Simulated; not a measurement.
A set of 12 reactions (substitution), with CCSD(T)/CBS values in kJ/mol:

```csv
reaction,ΔE
`C[SiH]1[O][AlH]1` + `S[Si]Cl` → `CS[Si]Cl` + `[O]1[AlH][SiH2]1`,61.8
`COC(C)C` + H–F → `COC(C)F` + CH₄,-1.9
`CC(C)[SiH]` + `O[SiH3]` → `CC(C)O[SiH3]` + `[SiH2]`,54.7
`FC[C@@H](F)[C@@H](F)OC(F)F` + H–F → `FC(F)OC(F)F` + `FCCF`,29.8
`[CH3][Ge][F]` + `FC(F)(F)[TeH]` → `C[Te]C(F)(F)F` + `[F][GeH]`,32.7
`[SiH3]/C=C/I` + HBr → `Br/C=C/I` + SiH₄,58.9
`CC/C=C/N` + CH₃OH → `CO/C=C/N` + `CC`,35.2
`c1ccc(CCc2ccccc2)cc1` + H–F → `FCc1ccccc1` + `Cc1ccccc1`,61.3
`FC[B](Cl)[GaH2]` + CH₃NH₂ → `CNCF` + `Cl[BH][GaH2]`,28.6
`C/C(C=O)=C\Cl` + HCl → `C/C(Cl)=C\Cl` + `C=O`,73.3
`CC(C)(F)F` + `O[SiH](F)S` → `CO[SiH](F)S` + `CC(F)F`,87.0
`F[CH2][AlH][F]` + H₂S → `[F][AlH][CH2]S` + H–F,-69.0
```

Calculated with an electronic-structure code (gas phase, PBE0-D4/def2-TZVP geometries, no zero-point term in ΔE). CBS: MP2 limit from def2 TZ/QZ plus the TZ coupled-cluster correction, frozen cores. This one scheme is used for every species. Double bonds are as drawn, so ΔE can hold a change between cis and trans. DFT in def2-TZVPP. B3LYP here is the variant with VWN-RPA as its local correlation; programs differ in this. Elements past krypton have def2 core potentials. For Br, Ga, Ge, I, Te outer-core shells are correlated without core-valence functions, which leaves a few kJ/mol of doubt a bond. Scalar relativity is left out up to krypton. Each species was taken in one conformer, which may not be the lowest.

(1) Give the mean, mean absolute and largest difference (level minus CCSD(T)/CBS, kJ/mol) for: r2SCAN-D4, ωB97X-V, B2PLYP, PBE, PBE0, B3LYP, MP2/def2-TZVPP, SCS-MP2/def2-TZVPP, CCSD/def2-TZVPP, CCSD(T)/def2-TZVPP, MP2/def2-QZVPP, HF/CBS(def2), MP2/CBS(def2), CCSD/CBS(def2). (Best estimate.)

The largest T1 diagnostic in the set is 0.016, for `[O]1[AlH][SiH2]1` (customary mark 0.02).

CCSD(T)/CBS is a level of theory with its own doubt, and the functionals carry their triple-zeta basis error, so these figures describe this set and don't rank the functionals.

## Answers

(1) The program gave:
| level | mean | mean absolute | largest |
| --- | --- | --- | --- |
| r2SCAN-D4 | -2.8 | 9.1 | -19.9 |
| ωB97X-V | -5.2 | 7.7 | -19.1 |
| B2PLYP | -5.5 | 8.3 | -24.3 |
| PBE | -5.7 | 12.2 | -34.0 |
| PBE0 | -4.1 | 9.2 | -28.6 |
| B3LYP | -9.0 | 13.5 | -44.6 |
| MP2/def2-TZVPP | 2.1 | 4.4 | 16.4 |
| SCS-MP2/def2-TZVPP | -2.5 | 3.1 | -7.4 |
| CCSD/def2-TZVPP | -2.6 | 5.0 | -11.4 |
| CCSD(T)/def2-TZVPP | -1.7 | 3.4 | -6.0 |
| MP2/def2-QZVPP | 3.1 | 5.3 | 18.4 |
| HF/CBS(def2) | -12.4 | 17.2 | -48.9 |
| MP2/CBS(def2) | 3.8 | 6.2 | 19.6 |
| CCSD/CBS(def2) | -0.9 | 2.3 | -6.6 |

Wall-clock times of runs on species here (2 to 28 atoms): PBE0-D4/def2-TZVPP single point (45 runs), 0.15 to 12 s each on 2 to 10 threads, plus one NVIDIA H100 GPU for 3 of the runs; wB97X-V/def2-TZVPP single point (45 runs), 0.4 to 26 s each on 2 to 10 threads, plus one NVIDIA H100 GPU for 3 of the runs; MP2/def2-QZVPP single point (32 runs), 4.3 s to 2.1 min each on 2 to 10 threads, plus one NVIDIA H100 GPU for 3 of the runs; PBE0-D4/def2-TZVP vibrational analysis (40 runs), 0.9 s to 10 min each on 2 to 4 threads, plus one NVIDIA H100 GPU for 2 of the runs. They ran on various AMD EPYC, Arm Neoverse and Intel Xeon processors (where recorded). Some hosts and some GPUs were shared, and the program was a development build.
